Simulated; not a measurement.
Reaction (substitution at a C–O bond): `CB(C)CO` + NH₃ → `CB(C)CN` + H₂O

Calculated with an electronic-structure code (gas phase, PBE0-D4/def2-TZVP geometries, no zero-point term in ΔE). CCSD(T)/CBS is the MP2 limit (def2-TZVPP, def2-QZVPP) plus CCSD(T) − MP2 in def2-TZVPP, frozen cores. This one scheme is used for every species. Functionals use def2-TZVPP. B3LYP here is the variant with VWN-RPA as its local correlation; programs differ in this. Each species was taken in one conformer, which may not be the lowest.

`CB(C)CO`:

Cartesian coordinates in Å:
```
C -0.989 -1.111 0.351
B 0.086 0.018 0.182
C 1.115 0.341 1.316
C 0.161 0.837 -1.151
O -0.811 0.608 -2.156
H -0.791 -1.916 -0.371
H -1.018 -1.567 1.342
H -1.991 -0.740 0.107
H 1.870 1.088 1.061
H 1.624 -0.570 1.652
H 0.568 0.700 2.197
H 1.180 0.699 -1.561
H 0.124 1.906 -0.898
H -1.126 -0.294 -2.071
```

NH₃:

Cartesian coordinates in Å:
```
N 0.250 -0.129 0.022
H -0.111 0.150 0.926
H 0.307 0.708 -0.546
H -0.446 -0.729 -0.403
```

`CB(C)CN`:

Z-matrix (Å, degrees):
```
C
B 1 1.566
H 1 1.095 2 111.1
H 1 1.092 2 114.9 3 125.1
H 1 1.100 2 108.5 3 -115.1
C 2 1.567 1 121.0 3 -135.2
C 2 1.569 1 120.5 3 45.7
H 6 1.096 2 111.3 1 -48.6
H 6 1.098 2 108.3 1 66.3
H 6 1.093 2 115.2 1 -172.9
N 7 1.454 2 116.7 1 -6.5
H 7 1.100 2 106.4 1 -128.4
H 7 1.109 2 105.8 1 122.0
H 11 1.011 7 111.7 2 171.5
H 11 1.011 7 111.0 2 51.9
```

H₂O:

Z-matrix (Å, degrees):
```
O
H 1 0.960
H 1 0.960 2 105.1
```

```csv
level,ΔE (kJ/mol),difference from CCSD(T)/CBS
PBE-D4,-11.6,5.8
r2SCAN-D4,-10.3,7.1
ωB97X-V,-11.6,5.8
ωB97M-V,-12.4,5.0
B2PLYP,-11.6,5.8
PBE,-9.6,7.8
r2SCAN,-9.8,7.6
PBE0,-12.4,5.0
B3LYP,-8.3,9.1
MP2/def2-TZVPP,-18.8,-1.4
CCSD/def2-TZVPP,-14.9,2.5
CCSD(T)/def2-TZVPP,-14.9,2.5
HF/def2-QZVPP,-10.3,7.1
SCS-MP2/def2-QZVPP,-17.4,0.0
HF/CBS(def2),-10.4,7.0
CCSD/CBS(def2),-17.3,0.1
CCSD(T)/CBS,-17.4,0
```

Largest T1 diagnostic among the species: 0.010.

In def2-TZVPP, CCSD(T) changes the Hartree–Fock value by −5.0 kJ/mol (the triples alone add −0.0 kJ/mol) and MP2 changes it by −8.9 kJ/mol.

CCSD(T)/CBS has its own doubt, a few kJ/mol and more with outer-core shells, so smaller differences from it don't rank the levels.

Wall times of runs on species here (3 to 15 atoms): B97M-V/def2-TZVPP single point (3 runs), 0.55 to 9.5 s each; PBE-D4/def2-TZVPP single point (4 runs), 0.25 to 4.4 s each; wB97X-V/def2-TZVPP single point (4 runs), 0.5 to 13 s each; wB97M-V/def2-TZVPP single point (4 runs), 0.55 to 20 s each; PBE0-D4/def2-TZVP relaxation (4 runs), 0.8 s to 1.7 min each; CCSD(T)/def2-TZVPP single point (4 runs), 0.3 s to 13 min each. They ran on 2 to 4 threads of various AMD EPYC and Arm Neoverse processors (where recorded). Some hosts were shared, so the times are rough. The program was a development build.
